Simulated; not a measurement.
Reactions of CH6FGaSi (`[CH3][Ga]([F])[SiH3]`).

Calculated with an electronic-structure code (gas phase, PBE0-D4/def2-TZVP geometries, no zero-point term in ΔE). CCSD(T)/CBS adds triple-zeta CCSD(T) − MP2 to the extrapolated MP2 energy (def2 sets, frozen cores). This one scheme is used for every species, atoms too. Functionals use def2-TZVPP. Open shells (•) are unrestricted, without spin–orbit coupling. Spin–orbit coupling would lower the free atoms: a little for F. Elements past krypton have def2 core potentials. Bonds to Ga, Ge, I, In are less sure, by a few kJ/mol each and by 10 to 20 or more in all where they break to atoms, as the def2 sets lack core-valence functions. Scalar relativity is left out up to krypton. Each species was taken in one conformer, which may not be the lowest.

```csv
reaction,MP2/CBS(def2) (eV),PBE-D4 (eV),B2PLYP (eV)
`[CH3][Ga]([F])[SiH3]` + `CB1CN1` → `CB1CN1[SiH3]` + `[CH3][GaH][F]`,-0.63,-0.35,-0.56
`[CH3][Ga]([F])[SiH3]` → F• + `[CH3][Ga][SiH3]`•,6.33,5.90,5.80
`[CH3][Ga]([F])[SiH3]` + `CC[SiH2]O` → `CC[SiH2]O[SiH3]` + `[CH3][GaH][F]`,-0.95,-0.63,-0.91
`[CH3][Ga]([F])[SiH3]` + `[NH2][In]([OH])[SH]` → `[NH2][In]([SH])[O][SiH3]` + `[CH3][GaH][F]`,-0.97,-0.62,-0.91
`[CH3][Ga]([F])[SiH3]` + `CCO` → `CC[O][Ga]([CH3])[F]` + SiH₄,-0.60,-0.35,-0.56
`[CH3][Ga]([F])[SiH3]` + H₂ → `[F][GaH][SiH3]` + CH₄,-0.17,-0.26,-0.33
`[CH3][Ga]([F])[SiH3]` + H₂ → `[CH3][GaH][SiH3]` + H–F,0.97,0.96,1.01
`[CH3][Ga]([F])[SiH3]` + `C=N` → `N=[CH][Ga]([F])[SiH3]` + CH₄,0.09,0.00,0.04
`[CH3][Ga]([F])[SiH3]` + `C[O][GeH]([OH])[Cl]` → `C[O][Ge]([CH3])([OH])[Cl]` + `[F][GaH][SiH3]`,-0.10,-0.10,-0.10
`[CH3][Ga]([F])[SiH3]` + HI → `[CH3][Ga]([F])[I]` + SiH₄,-1.37,-1.09,-1.26
```

(1) Give the CCSD(T)/CBS values in the same order. (An estimate is asked.)

Largest T1 diagnostic: 0.015, for `[NH2][In]([OH])[SH]`.

Answers

(1) The program gave: -0.54, 5.99, -0.88, -0.90, -0.53, -0.24, 0.92, 0.08, -0.11, -1.24 eV.

Wall times of runs on species here (2 to 15 atoms): PBE-D4/def2-TZVPP single point (23 runs), 0.1 to 10 s each on 2 to 4 threads, plus one NVIDIA H100 GPU for 3 of the runs; PBE0-D4/def2-TZVP vibrational analysis (17 runs), 0.15 s to 3.1 min each on 2 to 4 threads. They ran on various AMD EPYC, Arm Neoverse and Intel Xeon processors (where recorded). Some hosts and some GPUs were shared, so the times are rough. The program was a development build.
